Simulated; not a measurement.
Two structures of C$_{2}$H$_{8}$OSi, closed shell, reached by relaxing down either side of one saddle point (PBE0-D4/def2-TZVP). Energies are electronic, without zero-point energy. Program: an electronic-structure code. Basis: def2-TZVPP and def2-QZVPP. Cores are frozen in the correlated methods. Extrapolation: Hartree–Fock as exp(−7.88 √X), correlation as X^−2.97. First:

Si1  (-1.014, 0.032, 0.848)
C2  (0.525, -0.668, 0.052)
C3  (0.807, -0.112, -1.341)
O4  (-0.961, 1.678, 0.989)
H5  (-0.374, 2.047, 1.649)
H6  (-1.200, -0.600, 2.187)
H7  (-2.201, -0.239, -0.002)
H8  (1.376, -0.483, 0.719)
H9  (0.410, -1.758, 0.018)
H10  (-0.014, -0.331, -2.029)
H11  (1.717, -0.538, -1.771)
H12  (0.928, 0.973, -1.319)
(Å)

Second:

```
12
angstrom
Si -1.8147 0.2075 1.2725
C 0.8999 -0.2107 0.1064
C 0.9375 0.0414 -1.3889
O -1.9006 1.7021 1.5184
H 0.5170 0.6687 0.6431
H -1.4474 -0.7890 2.3108
H -2.2187 -0.4500 0.0032
H 1.8918 -0.4050 0.5212
H 0.2910 -1.0907 0.3480
H -0.0601 0.2420 -1.7856
H 1.3411 -0.8203 -1.9245
H 1.5633 0.9041 -1.6245
```

(1) Which bonds change from the first to the second?

(2) Give the saddle point's structure and its height above each. (An estimate is asked for; the value comes from the calculation.)

T1 diagnostic: at most 0.018.

Answers

(1) C₂H₈OSi (CC[SiH2]O) → SiH₂O ([O][SiH2]) + C₂H₆ (CC); bonds formed: C2–H5; bonds broken: Si1–C2, O4–H5.

(2) Computed: 68.65 kcal/mol above the first and 26.83 kcal/mol above the second (CCSD(T) at an estimated basis limit (MP2 extrapolated from triple and quadruple zeta, plus CCSD(T) − MP2 in triple zeta)).
Si1  (-1.297, 0.104, 1.015)
C2  (0.598, -0.246, 0.186)
C3  (0.792, 0.028, -1.297)
O4  (-0.977, 1.612, 1.314)
H5  (0.101, 0.882, 0.722)
H6  (-1.409, -0.901, 2.106)
H7  (-2.138, -0.339, -0.132)
H8  (1.522, -0.160, 0.768)
H9  (0.292, -1.293, 0.363)
H10  (-0.147, -0.084, -1.844)
H11  (1.522, -0.650, -1.742)
H12  (1.142, 1.049, -1.458)
(Å)

Labels in which every atom is bracketed show which atoms are joined, not bond orders.

For scale, one of the runs: CCSD(T)/def2-TZVPP, 247 basis functions, launched by `dft run in.yaml --threads 4 --pin off --events-out ev --progress --plain --max-ram 9574MiB`. The run took 2.1 min on 4 CPU threads of an Intel Xeon Platinum 8175M (shared host), with 5.1 GiB of host memory at its peak.
